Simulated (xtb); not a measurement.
Someone meant to run xtb 6.7.1 with GFN2-xTB on F₃Fe, sextet, at a GFN2-xTB geometry (such geometries of metal compounds can be far from the true shape).

Here is a job for xtb.
```
$ xtb mol.xyz --gfn 2 --chrg 0 --uhf 5 --alpb df --json

# file mol.xyz
4

Fe     0.08472023    -0.13889331    -0.36181054
F     -1.48361108    -0.75442295     0.36107140
F     -0.08592716     1.68288156    -0.24729449
F      1.32479091    -0.52721126     0.93145355
```

Output, abridged:

```
   ID    Z sym.   atoms
    1   26 Fe     1
    2    9 F      2-4

           -------------------------------------------------
          |                Calculation Setup                |
           -------------------------------------------------

########################################################################
[ERROR] Program stopped due to fatal error
-2- Could not setup defaults
-1- solv_model_loadInternalParam: solvent: 'df' is not parametrized
########################################################################
```

### Question
Why isn't this the intended calculation, and what should change?

### Answer
The solvent name is misspelt. The program stops before any SCF cycle: `-1- solv_model_loadInternalParam: solvent: 'df' is not parametrized`. Mend: a solvent from the ALPB list, or none as in the mended run.
```diff
-$ xtb mol.xyz --gfn 2 --chrg 0 --uhf 5 --alpb df --json
+$ xtb mol.xyz --gfn 2 --chrg 0 --uhf 5 --json
```
The mended run converges to -17.40258 Eh.
